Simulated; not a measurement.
Problem. Coulomb parameter of the 5d shell of the tungsten ion W2+ in the model configuration [Xe] 4f14 5d3 6s1, as a second difference U = [E(n + 0.25) + E(n - 0.25) - 2 E(n)] / (0.25)^2 with all orbitals relaxed. "Bare": the charge of the atom changes with n. "Screened": the 6s shell takes up the change at fixed total charge, which measures U(5d,5d) + U(6s,6s) - 2 U(5d,6s). All-electron calculation, scalar-relativistic Kohn-Sham, LDA (Slater exchange, Perdew-Wang correlation), spin-unpolarised, spherical densities, finite nucleus; Fermi nuclear charge, rms radius 5.3658 fm. Program: a radial shooting solver on a logarithmic mesh with Libxc functionals. Estimate both.

Solution. U(bare) = 10.984 eV, U(screened by 6s) = 0.927 eV, against the Slater integral F0(5d,5d) = 13.535 eV with frozen orbitals.

Cost: 5 timed runs behind this needed 0.15 to 0.16 s of wall time each (median 0.15 s), on one thread (processor not recorded).
